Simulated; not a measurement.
Reactions of `CCOCCF`.

Program: an electronic-structure code. Geometries: PBE0-D4/def2-TZVP. ΔE: electronic, gas phase. CCSD(T)/CBS is the MP2 limit (def2-TZVPP, def2-QZVPP) plus CCSD(T) − MP2 in def2-TZVPP, frozen cores. This one scheme is used for every species. For Ga outer-core shells are correlated without core-valence functions, which leaves a few kJ/mol of doubt a bond. Scalar relativity is left out up to krypton. Each species was taken in one conformer, which may not be the lowest.

Question: Order these by ΔE at CCSD(T)/CBS, lowest first. (An estimate is asked.)
A. `CCOCCF` + H₂ → diethyl ether + H–F
B. `CCOCCF` + `O[SiH2]F` → `FCO[SiH2]F` + `CCOC`
C. `CCOCCF` + H–F → `FCCF` + ethanol
D. `CCOCCF` + H₂ → `COCCF` + CH₄
E. `CCOCCF` + `[NH2][GaH2]` → `[NH2][GaH][CH2]F` + `CCOC`
F. `CCOCCF` → `CCOC` + `[CH]F`
G. `CCOCCF` + HCl → `CCOCCCl` + H–F

Answer: A (-105.1 kJ/mol), D (-53.3 kJ/mol), G (-25.8 kJ/mol), E (+7.1 kJ/mol), C (+19.0 kJ/mol), B (+34.6 kJ/mol), F (+378.8 kJ/mol).

Largest T1 diagnostic: 0.018, for `[CH]F`.

Wall-clock times of runs on species here: PBE0-D4/def2-TZVP vibrational analysis (15 runs), 0.15 s to 5.2 min each. They ran on 2 to 8 threads of various AMD EPYC, Arm Neoverse and Intel Xeon processors (where recorded), plus one NVIDIA H100 GPU for one of the runs. Some shared hosts and GPUs; development build.
